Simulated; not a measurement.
Computed with an electronic-structure code.

A structure relaxed at PBE0-D4/def2-TZVP, charge 0, multiplicity 1:

Cartesian coordinates in Å:
```
C 2.0590 0.6529 -1.5607
C 0.8335 0.1529 -1.4231
Si -0.0337 0.0195 0.2257
N 0.8826 0.6043 1.5621
Si -0.5297 -2.2381 0.6150
Si -2.0250 1.2510 0.1131
H 2.5538 0.7251 -2.5252
H 2.6205 1.0134 -0.7026
H 0.3131 -0.1953 -2.3155
H 0.9933 1.5901 1.7333
H 1.6412 0.0711 1.9537
H -1.1199 -2.8511 -0.6073
H -1.4950 -2.3999 1.7359
H 0.7120 -2.9904 0.9558
H -2.9222 0.9408 1.2591
H -1.7337 2.7135 0.1310
H -2.7498 0.9401 -1.1503
```

(1) Give its formula and SMILES.

(2) Point group (tolerance 0.08 Å, 0.16 Å for H)?

(3) Summarise the bond lengths by kind.

Answers

(1) C2H11NSi3, `C=C[Si](N)([SiH3])[SiH3]`.

(2) Cs.

(3) 1 × C–C 1.331 Å; 3 × C–H 1.086 to 1.090 Å; 1 × C–Si 1.868 Å; 1 × N–Si 1.723 Å; 2 × Si–Si 2.344 Å; 2 × H–N 1.007 Å; 6 × H–Si 1.488 to 1.491 Å.

Wall time of a run on this molecule (17 atoms): PBE0-D4/def2-TZVP relaxation, 44 s. It ran on one NVIDIA H100 GPU, with 3 threads (processor not recorded). The GPU was shared, so the time is rough. The program was a development build.
